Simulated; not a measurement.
The nuclear charge of neutral uranium is varied continuously with 92 electrons held in [Rn] 5f3 6d1 7s2. Calculated with a radial shooting solver on a logarithmic mesh with Libxc functionals: scalar-relativistic Kohn-Sham, PBE, spin-polarised, spherical densities, point nucleus; open shells are filled with parallel spins first (spin-orbit coupling, left out, can overturn this in heavy ions). By the Hellmann-Feynman theorem dE/dZ = E(electron-nucleus)/Z, the electronic potential at the nucleus. The scalar-relativistic energy here is not variational (the density holds large components alone), so the two differ by a part that grows with Z.

Z     E (hartree)  E(electron-nucleus)/Z (hartree)  HOMO  e(HOMO) (eV)  <r> HOMO (bohr)
91.8  -27823.3038                         -767.496    6d        -1.447            3.385
92    -27979.1190                         -770.338    6d        -2.681            3.194
92.2  -28135.5222                         -773.183    6d        -4.028            3.044
92.4  -28292.5144                         -776.033    6d        -5.476            2.920
92.6  -28450.0968                         -778.889    6d        -7.013            2.815
92.8  -28608.2706                         -781.750    6d        -8.632            2.724
93    -28767.0373                         -784.618    7s       -10.267            3.571

The central difference of E at Z = 92 is -780.546 hartree, to compare with the third column; the second derivative is -14.7 hartree.

Time and hardware: 7 timed runs behind this needed 0.49 to 0.51 s of wall time each (median 0.5 s), on one thread (processor not recorded).
